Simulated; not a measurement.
Results of a calculation; reference values are marked as such.
Species: Fm+. Configuration: [Rn] 5f12 7p1 (not the ground configuration). Level of theory: Dirac Kohn-Sham, BLYP, spin-unpolarised, spherical densities, finite nucleus; open shells are shared between the two j in proportion to 2j + 1; Fermi nuclear charge, rms radius 5.89 fm (estimated from 0.836 A^(1/3) + 0.57 fm) (a radial shooting solver on a logarithmic mesh with Libxc functionals).

Normalised radial functions P(r) = r R(r) (large component), r in bohr:

```
   r/bohr * 6s1/2, o 5f5/2, + 7p3/2 (the largest magnitude, 1.08, reaches the edge; | marks zero, & curves that meet)
 0.003051                             &   *
  0.00501                             &   *
 0.008228                             &  *
   0.0134                             &+
  0.02201                         *   o+
  0.03614                        *    o+
  0.05935                             +*o
  0.09669                           + |     o *
   0.1588                         *   +           o
   0.2607                     *       | +        o
   0.4247                      o    + |             *
   0.6975    o                    * + |
    1.145  *    o                     |     +
    1.881                *  o         | +
    3.064                    +     o *|
    5.032                 +           &
    8.262                        +    &
    13.46                             &
```

6s1/2: eigenvalue -67.810 eV, 5 radial nodes at r = 0.0131, 0.0553, 0.143, 0.311, 0.664 bohr, <r> = 1.26 bohr, 90 % of the charge inside 1.79 bohr. 5f5/2: eigenvalue -14.230 eV, 1 radial node at r = 0.367 bohr, <r> = 1.10 bohr, 90 % of the charge inside 1.77 bohr. 7p3/2: eigenvalue -5.690 eV, 5 radial nodes at r = 0.0561, 0.157, 0.353, 0.775, 2.05 bohr, <r> = 4.97 bohr, 90 % of the charge inside 7.21 bohr.

The calculation behind this took 0.19 s on one thread (processor not recorded).
